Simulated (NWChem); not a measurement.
|  | SMILES | formula | geometry optimised at |
|---|---|---|---|
| A | [GeH3][Ge]([F])([F])[F] | Ge2H3F3 | PBE0/def2-SVP |
| B | CO[Si]Cl | CH3ClOSi, singlet | PBE0/def2-SVP |
| C | F[Si@H]1C(=O)OC1 | C2H3FO2Si | PBE-D3(BJ)/def2-SVP |
| D | C=C[Si](F)(F)F | C2H3F3Si | PBE0/def2-SVP |

Question: Rank by dipole moment, lowest first, as NWChem gives it at N12/def2-SVP. Flexible species stand in one conformer each, which need not be the lowest.

Answer: B (1.70 D), D (2.74 D), C (3.60 D), A (4.04 D)
